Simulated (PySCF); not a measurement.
C2H6BF3O, charge -1, doublet, at the geometry of the source list (a state made from the parent by changing its charge; the spin is typed, not shown lowest) (in this run its highest filled SCF level lies above zero, so its values depend strongly on the basis, on diffuse functions most of all); SVWN5/3-21G in PySCF.

PySCF was given this input:
```python
from pyscf import gto, scf, dft

mol = gto.M(
    atom='''
B    -0.84490000   -0.56930000    1.19510000
F    -0.12640000    0.22900000    2.01150000
F    -0.59430000   -1.87640000    1.32960000
F    -2.13210000   -0.22540000    1.07980000
C     1.11390000   -0.68050000   -0.54940000
O    -0.21590000   -0.20410000   -0.36920000
C    -0.34680000    1.18180000   -0.66980000
H     1.80810000   -0.16810000    0.12210000
H     1.10740000   -1.74470000   -0.32300000
H     1.40880000   -0.52090000   -1.58830000
H    -0.10490000    1.34040000   -1.72240000
H     0.31000000    1.78400000   -0.03640000
H    -1.38290000    1.45430000   -0.47960000
''',
    basis='3-21g',
    charge=-1,
    spin=1,
    verbose=4,
)

mf = dft.UKS(mol)
mf.xc = 'lda,vwn'
mf.kernel()
mf.analyze()
```

### Question
Predict the main parts of the log of this PySCF run.

### Answer

```
PySCF version 2.14.0

[INPUT] verbose = 4
[INPUT] num. atoms = 13
[INPUT] num. electrons = 59
[INPUT] charge = -1
[INPUT] spin (= nelec alpha-beta = 2S) = 1
[INPUT] symmetry False subgroup None
[INPUT] Mole.unit = angstrom
[INPUT] Symbol           X                Y                Z      unit          X                Y                Z       unit  Magmom
[INPUT]  1 B     -0.844900000000  -0.569300000000   1.195100000000 AA   -1.596629602645  -1.075821082715   2.258411691468 Bohr   0.0
[INPUT]  2 F     -0.126400000000   0.229000000000   2.011500000000 AA   -0.238861382145   0.432747282525   3.801184099563 Bohr   0.0
[INPUT]  3 F     -0.594300000000  -1.876400000000   1.329600000000 AA   -1.123064235829  -3.545882100134   2.512579855222 Bohr   0.0
[INPUT]  4 F     -2.132100000000  -0.225400000000   1.079800000000 AA   -4.029085070185  -0.425944268477   2.040526269305 Bohr   0.0
[INPUT]  5 C      1.113900000000  -0.680500000000  -0.549400000000 AA    2.104965930153  -1.285958627767  -1.038215532836 Bohr   0.0
[INPUT]  6 O     -0.215900000000  -0.204100000000  -0.369200000000 AA   -0.407991870294  -0.385693102024  -0.697686885189 Bohr   0.0
[INPUT]  7 C     -0.346800000000   1.181800000000  -0.669800000000 AA   -0.655357019999   2.233278334011  -1.265738558234 Bohr   0.0
[INPUT]  8 H      1.808100000000  -0.168100000000   0.122100000000 AA    3.416813805826  -0.317662961539   0.230735559809 Bohr   0.0
[INPUT]  9 H      1.107400000000  -1.744700000000  -0.323000000000 AA    2.092682710343  -3.297005169529  -0.610381538235 Bohr   0.0
[INPUT] 10 H      1.408800000000  -0.520900000000  -1.588300000000 AA    2.662246164287  -0.984358338286  -3.001452003647 Bohr   0.0
[INPUT] 11 H     -0.104900000000   1.340400000000  -1.722400000000 AA   -0.198232270467   2.532988897367  -3.254864276951 Bohr   0.0
[INPUT] 12 H      0.310000000000   1.784000000000  -0.036400000000 AA    0.585815098615   3.371271406224  -0.068786030934 Bohr   0.0
[INPUT] 13 H     -1.382900000000   1.454300000000  -0.479600000000 AA   -2.613302257661   2.748228702955  -0.906312649341 Bohr   0.0

nuclear repulsion = 351.375981681705
number of shells = 47
number of NR pGTOs = 123
number of NR cGTOs = 75
basis = 3-21g
ecp = {}

******** <class 'pyscf.dft.uks.UKS'> ********
method = UKS
initial guess = minao
damping factor = 0
level_shift factor = 0
DIIS = <class 'pyscf.scf.diis.CDIIS'>
diis_start_cycle = 1
diis_space = 8
diis_damp = 0
SCF conv_tol = 1e-09
SCF conv_tol_grad = None
SCF max_cycles = 50
direct_scf = True
direct_scf_tol = 1e-13
number electrons alpha = 30  beta = 29
XC library pyscf.dft.libxc version 7.1.2
    S. Lehtola, C. Steigemann, M. J. T. Oliveira, and M. A. L. Marques,  SoftwareX 7, 1–5 (2018)
XC functionals = lda,vwn
    P. A. M. Dirac,  Math. Proc. Cambridge Philos. Soc. 26, 376 (1930)
    F. Bloch,  Z. Phys. 57, 545 (1929)
    S. H. Vosko, L. Wilk, and M. Nusair,  Can. J. Phys. 58, 1200 (1980)
radial grids:
    Treutler-Ahlrichs [JCP 102, 346 (1995); DOI:10.1063/1.469408] (M4) radial grids

becke partition: Becke, JCP 88, 2547 (1988); DOI:10.1063/1.454033
pruning grids: <function nwchem_prune>
grids dens level: 3
symmetrized grids: False
atomic radii adjust function: <function treutler_atomic_radii_adjust>
small_rho_cutoff = 0
Set gradient conv threshold to 3.16228e-05
tot grids = 158000
init E= -474.00241749451

cycle= 1 E= -473.28229231139  delta_E= 0.72  |g|= 0.653  |ddm|= 3.56
cycle= 2 E= -472.973789714111  delta_E= 0.309  |g|= 1.13  |ddm|= 6.68
cycle= 3 E= -473.424053327708  delta_E= -0.45  |g|= 0.229  |ddm|= 5.63
cycle= 4 E= -473.441833297296  delta_E= -0.0178  |g|= 0.0555  |ddm|= 1.58
cycle= 5 E= -473.442957718816  delta_E= -0.00112  |g|= 0.0142  |ddm|= 0.355
cycle= 6 E= -473.443042069403  delta_E= -8.44e-05  |g|= 0.00569  |ddm|= 0.126
cycle= 7 E= -473.443057668476  delta_E= -1.56e-05  |g|= 0.00156  |ddm|= 0.0301
cycle= 8 E= -473.443058930195  delta_E= -1.26e-06  |g|= 0.000312  |ddm|= 0.0154
cycle= 9 E= -473.443058973029  delta_E= -4.28e-08  |g|= 0.000174  |ddm|= 0.00354
cycle= 10 E= -473.443058986069  delta_E= -1.3e-08  |g|= 4.11e-05  |ddm|= 0.00108
cycle= 11 E= -473.443058986859  delta_E= -7.9e-10  |g|= 2.55e-05  |ddm|= 0.000351
Extra cycle  E= -473.443058985514  delta_E= 1.35e-09  |g|= 5.71e-05  |ddm|= 0.000489
converged SCF energy = -473.443058985514  <S^2> = 0.7503531  2S+1 = 2.0003531
**** SCF Summaries ****
Total Energy =                        -473.443058985513915
Nuclear Repulsion Energy =             351.375981681704786
One-electron Energy =                -1369.436004784128500
Two-electron Energy =                  544.616964116909799
Two-electron Coulomb Energy =          598.555780644448532
DFT Exchange-Correlation Energy =      -53.938816527538776
**** MO energy ****
                             alpha | beta                alpha | beta
MO #1   energy= -23.7394347906178  | -23.7390218911361  occ= 1 | 1
MO #2   energy= -23.7385411495873  | -23.7381597059964  occ= 1 | 1
MO #3   energy= -23.7282360777181  | -23.7277016843893  occ= 1 | 1
MO #4   energy= -18.3541475220817  | -18.3492669042424  occ= 1 | 1
MO #5   energy= -9.53920323267597  | -9.53568339705919  occ= 1 | 1
MO #6   energy= -9.5388082562405   | -9.53528072073069  occ= 1 | 1
MO #7   energy= -6.2770535077202   | -6.27664670226798  occ= 1 | 1
MO #8   energy= -0.899668803894387 | -0.898774480026979 occ= 1 | 1
MO #9   energy= -0.853500309243445 | -0.852779629547203 occ= 1 | 1
MO #10  energy= -0.843725322886967 | -0.84287233049971  occ= 1 | 1
MO #11  energy= -0.781484236469353 | -0.774512534988612 occ= 1 | 1
MO #12  energy= -0.465744898021318 | -0.458517707125178 occ= 1 | 1
MO #13  energy= -0.386101556236136 | -0.377155427799631 occ= 1 | 1
MO #14  energy= -0.297591189894496 | -0.292028331955168 occ= 1 | 1
MO #15  energy= -0.264643707727562 | -0.263129053070141 occ= 1 | 1
MO #16  energy= -0.25450787023459  | -0.246667482075643 occ= 1 | 1
MO #17  energy= -0.242727917755351 | -0.239367957754619 occ= 1 | 1
MO #18  energy= -0.230646677844526 | -0.226510211505738 occ= 1 | 1
MO #19  energy= -0.224917484921106 | -0.22122395686623  occ= 1 | 1
MO #20  energy= -0.173704086333592 | -0.16973452509048  occ= 1 | 1
MO #21  energy= -0.157029309267178 | -0.151597028954538 occ= 1 | 1
MO #22  energy= -0.144289770900659 | -0.139775037168215 occ= 1 | 1
MO #23  energy= -0.137732248842497 | -0.136754058463968 occ= 1 | 1
MO #24  energy= -0.133921940277674 | -0.132607450589447 occ= 1 | 1
MO #25  energy= -0.110383750228753 | -0.108465658770307 occ= 1 | 1
MO #26  energy= -0.108105199467763 | -0.106908766053112 occ= 1 | 1
MO #27  energy= -0.106537119070795 | -0.101616499760732 occ= 1 | 1
MO #28  energy= -0.0897268158482696 | -0.0891242920162334 occ= 1 | 1
MO #29  energy= -0.042818523162059 | -0.0370653475042113 occ= 1 | 1
MO #30  energy= 0.250174940026958  | 0.268823436255762  occ= 1 | 0
MO #31  energy= 0.289979449195372  | 0.298799620451006  occ= 0 | 0
MO #32  energy= 0.30659313416654   | 0.313349383902191  occ= 0 | 0
MO #33  energy= 0.321503165264631  | 0.331219220998791  occ= 0 | 0
MO #34  energy= 0.325102788372309  | 0.335230703865602  occ= 0 | 0
MO #35  energy= 0.34318602843288   | 0.351345497755286  occ= 0 | 0
MO #36  energy= 0.347101314758018  | 0.355897182845414  occ= 0 | 0
MO #37  energy= 0.365543646308955  | 0.368430687410848  occ= 0 | 0
MO #38  energy= 0.382580727294944  | 0.394504969991767  occ= 0 | 0

To work with the spin densities directly, `use mulliken_meta_spin()` only printing them here.

 ** Mulliken spin pop alpha/beta on meta-lowdin orthogonal AOs **
 ** Mulliken Spin Density (per AO)  **
spin_pop of  0 B 1s        0.00004
spin_pop of  0 B 2s        0.04518
spin_pop of  0 B 3s        0.01086
spin_pop of  0 B 2px       0.00214
spin_pop of  0 B 2py       0.00112
spin_pop of  0 B 2pz       0.00242
spin_pop of  0 B 3px       0.00010
spin_pop of  0 B 3py       0.00009
spin_pop of  0 B 3pz       0.00142
spin_pop of  1 F 1s        0.00000
spin_pop of  1 F 2s        0.00382
spin_pop of  1 F 3s        0.00012
spin_pop of  1 F 2px      -0.00035
spin_pop of  1 F 2py      -0.00026
spin_pop of  1 F 2pz       0.00603
spin_pop of  1 F 3px       0.00024
spin_pop of  1 F 3py       0.00024
spin_pop of  1 F 3pz       0.00002
spin_pop of  2 F 1s        0.00000
spin_pop of  2 F 2s        0.00260
spin_pop of  2 F 3s        0.00003
spin_pop of  2 F 2px       0.00012
spin_pop of  2 F 2py       0.00255
spin_pop of  2 F 2pz       0.00113
spin_pop of  2 F 3px       0.00003
spin_pop of  2 F 3py       0.00026
spin_pop of  2 F 3pz       0.00000
spin_pop of  3 F 1s        0.00000
spin_pop of  3 F 2s        0.00232
spin_pop of  3 F 3s        0.00003
spin_pop of  3 F 2px       0.00330
spin_pop of  3 F 2py      -0.00021
spin_pop of  3 F 2pz       0.00040
spin_pop of  3 F 3px       0.00019
spin_pop of  3 F 3py       0.00004
spin_pop of  3 F 3pz       0.00001
spin_pop of  4 C 1s       -0.00000
spin_pop of  4 C 2s        0.01639
spin_pop of  4 C 3s        0.00214
spin_pop of  4 C 2px       0.19650
spin_pop of  4 C 2py       0.01637
spin_pop of  4 C 2pz       0.00854
spin_pop of  4 C 3px       0.02325
spin_pop of  4 C 3py       0.00269
spin_pop of  4 C 3pz       0.00044
spin_pop of  5 O 1s       -0.00000
spin_pop of  5 O 2s        0.09747
spin_pop of  5 O 3s        0.00505
spin_pop of  5 O 2px       0.01443
spin_pop of  5 O 2py       0.00739
spin_pop of  5 O 2pz       0.00068
spin_pop of  5 O 3px       0.00073
spin_pop of  5 O 3py       0.00051
spin_pop of  5 O 3pz       0.00002
spin_pop of  6 C 1s       -0.00000
spin_pop of  6 C 2s        0.01558
spin_pop of  6 C 3s        0.00211
spin_pop of  6 C 2px       0.00229
spin_pop of  6 C 2py       0.20107
spin_pop of  6 C 2pz       0.01763
spin_pop of  6 C 3px       0.00023
spin_pop of  6 C 3py       0.02465
spin_pop of  6 C 3pz       0.00109
spin_pop of  7 H 1s        0.03121
spin_pop of  7 H 2s        0.01678
spin_pop of  8 H 1s        0.00840
spin_pop of  8 H 2s        0.00502
spin_pop of  9 H 1s        0.04500
spin_pop of  9 H 2s        0.02474
spin_pop of  10 H 1s        0.04259
spin_pop of  10 H 2s        0.02383
spin_pop of  11 H 1s        0.02889
spin_pop of  11 H 2s        0.01541
spin_pop of  12 H 1s        0.00955
spin_pop of  12 H 2s        0.00530
 ** Mulliken Spin Density (per atom)  **
spin density of  0 B =      0.06338
spin density of  1 F =      0.00986
spin density of  2 F =      0.00671
spin density of  3 F =      0.00610
spin density of  4 C =      0.26631
spin density of  5 O =      0.12627
spin density of  6 C =      0.26467
spin density of  7 H =      0.04799
spin density of  8 H =      0.01341
spin density of  9 H =      0.06974
spin density of  10 H =      0.06642
spin density of  11 H =      0.04430
spin density of  12 H =      0.01485
 ** Mulliken pop alpha/beta on meta-lowdin orthogonal AOs **
 ** Mulliken pop       alpha | beta **
In total            30.00000 | 29.00000
 ** Mulliken atomic charges   ( Nelec_alpha | Nelec_beta ) **
charge of  0B =      0.33325  (     2.36506      2.30168 )
charge of  1F =     -0.26932  (     4.63959      4.62973 )
charge of  2F =     -0.26129  (     4.63400      4.62729 )
charge of  3F =     -0.26227  (     4.63419      4.62809 )
charge of  4C =     -0.28697  (     3.27664      3.01033 )
charge of  5O =     -0.25857  (     4.19242      4.06615 )
charge of  6C =     -0.28603  (     3.27535      3.01068 )
charge of  7H =      0.03829  (     0.50485      0.45686 )
charge of  8H =      0.08176  (     0.46582      0.45241 )
charge of  9H =      0.02287  (     0.52343      0.45370 )
charge of  10H =      0.02502  (     0.52070      0.45428 )
charge of  11H =      0.04251  (     0.50090      0.45660 )
charge of  12H =      0.08075  (     0.46705      0.45220 )

WARN: System has nonzero charge -1; the dipole moment is origin-dependent.
Location of origin: [0. 0. 0.]

Dipole moment(X, Y, Z, Debye):  1.41968,  0.96882, -1.83519
```
